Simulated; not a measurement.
A nudged elastic band was laid between two geometries of C3H10Si (14 atoms, charge 0, multiplicity 1).

All numbers below come from RKS PBE-D4/def2-SVP.

```
movable images  : 7
climbing image  : yes
spring          : 5.0 eV/Å²
optimiser       : quadratic models (default)
start path      : through a guess of the saddle point
force threshold : 0.05 eV/Å
iteration limit : 60
end points      : relaxed
```

Image 0:

```xyz
14
Properties=species:S:1:pos:R:3
Si -0.060 -0.491 -0.033
H -0.243 -1.988 -0.133
C 1.394 0.018 -1.135
H 2.330 -0.486 -0.818
C 0.298 -0.043 1.772
C -1.652 0.355 -0.615
H 1.207 -0.249 -2.195
H 1.564 1.115 -1.085
H -0.536 -0.350 2.435
H 0.437 1.053 1.887
H 1.220 -0.542 2.133
H -2.517 0.058 0.012
H -1.887 0.088 -1.666
H -1.556 1.460 -0.559
```

Image 8:

```xyz
14
Properties=species:S:1:pos:R:3
Si 0.148 0.486 -0.133
H 0.117 -3.036 -0.047
C 1.443 0.621 -1.258
H 0.432 -2.413 -0.377
C 0.422 0.347 1.723
C -1.657 0.432 -0.660
H 1.272 0.704 -2.343
H 2.496 0.655 -0.936
H 0.019 -0.612 2.111
H -0.089 1.168 2.268
H 1.504 0.391 1.958
H -2.126 -0.530 -0.366
H -1.742 0.540 -1.759
H -2.240 1.246 -0.182
```

What changes between the two ends?

Bonds broken: Si1–H2, C3–H4. Bonds formed: H2–H4. C3H10Si becomes C3H8Si + H2.

What energy profile does the band end with?

The forces met the threshold. The highest image is number 4 of 0 to 8, 82.5 kcal/mol above the first end and 26.2 kcal/mol above the last; the last end lies 56.3 kcal/mol above the first. Neighbouring images differ by up to 2.9 eV, so the band resolves the path poorly. A vibrational analysis at the climbing image gives one clearly imaginary mode, 1381i cm⁻¹: a first-order saddle point. The orbitals stay closed-shell, which can raise the energy where a bond breaks towards radicals; this wasn't checked here.

```csv
image,path coordinate (Å),energy (kcal/mol),Si1–H2 (Å),C3–H4 (Å),H2–H4 (Å)
0,0.00,0.0,1.51,1.11,3.06
1,0.91,0.8,1.51,1.11,2.88
2,1.83,1.9,1.51,1.11,2.73
3,2.74,16.2,1.54,1.13,1.94
4,3.66,82.5,1.89,1.79,1.03
5,4.27,65.4,2.42,2.33,0.80
6,4.87,58.3,2.94,2.76,0.78
7,5.48,56.6,3.29,3.11,0.77
8,6.09,56.3,3.52,3.32,0.77
```

What is the geometry of the highest image?


```xyz
14
Properties=species:S:1:pos:R:3:forces:R:3
Si 0.095 0.072 -0.081 0.04 0.02 -0.03
H 0.108 -1.814 -0.159 -0.01 0.02 0.01
C 1.436 0.294 -1.201 0.00 0.02 0.00
H 0.804 -1.307 -0.725 0.00 0.01 0.00
C 0.362 0.155 1.771 0.01 0.00 0.01
C -1.681 0.246 -0.645 0.00 -0.01 -0.01
H 1.266 0.473 -2.275 0.00 -0.01 0.02
H 2.470 0.427 -0.843 -0.02 -0.01 0.00
H -0.369 -0.468 2.324 0.01 0.00 0.00
H 0.254 1.209 2.104 0.00 -0.02 -0.01
H 1.389 -0.177 2.024 -0.01 0.00 0.01
H -2.361 -0.415 -0.070 0.00 0.00 0.00
H -1.769 0.006 -1.723 -0.01 0.00 0.01
H -2.006 1.299 -0.501 0.01 -0.01 0.00
```

The run took 2.1 min on 2 threads of Intel(R) Xeon(R) Platinum 8488C (Sapphire Rapids), with other jobs on the host, peak memory 0.16 GiB.
